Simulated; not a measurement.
W IV, configuration [Xe] 4f14 5d3 (the NIST ground configuration). Calculated with a radial shooting solver on a logarithmic mesh with Libxc functionals: scalar-relativistic Kohn-Sham, r2SCAN, spin-polarised, spherical densities, finite nucleus; open shells are filled with parallel spins first (spin-orbit coupling, left out, can overturn this in heavy ions); meta-GGA in the generalised Kohn-Sham scheme; Fermi nuclear charge, rms radius 5.3658 fm.

Normalised radial functions P(r) = r R(r), r in bohr:

```
   r/bohr * 5s up (the largest magnitude, 1.13, reaches the edge; | marks zero)
 0.001399                             | *
 0.001615                             | *
 0.001866                             | *
 0.002155                             |  *
 0.002488                             |  *
 0.002874                             |  *
 0.003292                             |  *
 0.003802                             |   *
 0.004391                             |   *
 0.005071                             |   *
 0.005857                             |   *
 0.006764                             |   *
 0.007812                             |   *
 0.009021                             |   *
  0.01042                             |   *
  0.01203                             |   *
   0.0139                             |  *
  0.01605                             | *
  0.01853                             |*
   0.0214                             *
  0.02472                            *|
  0.02855                          *  |
  0.03297                         *   |
  0.03808                       *     |
  0.04397                      *      |
  0.05079                      *      |
  0.05865                       *     |
   0.0672                        *    |
   0.0776                          *  |
  0.08962                             |*
   0.1035                             |   *
   0.1195                             |       *
    0.138                             |         *
   0.1594                             |         *
   0.1841                             |      *
   0.2126                             |  *
   0.2456                         *   |
   0.2836                   *         |
   0.3275               *             |
   0.3783              *              |
   0.4369                  *          |
   0.5045                          *  |
   0.5827                             |     *
   0.6729                             |               *
   0.7771                             |                      *
   0.8975                             |                          *
    1.036                             |                          *
    1.197                             |                       *
    1.371                             |                  *
    1.584                             |             *
    1.829                             |        *
    2.112                             |    *
     2.44                             | *
    2.818                             |*
    3.254                             *
    3.758                             *
     4.34                             *
    5.012                             *
    5.788                             *
```

5s up: eigenvalue -110.46 eV, 4 radial nodes at r = 0.0218, 0.0871, 0.226, 0.531 bohr, <r> = 1.07 bohr, 90 % of the charge inside 1.54 bohr.

Cost: the run behind this needed 0.21 s on one thread (processor not recorded).
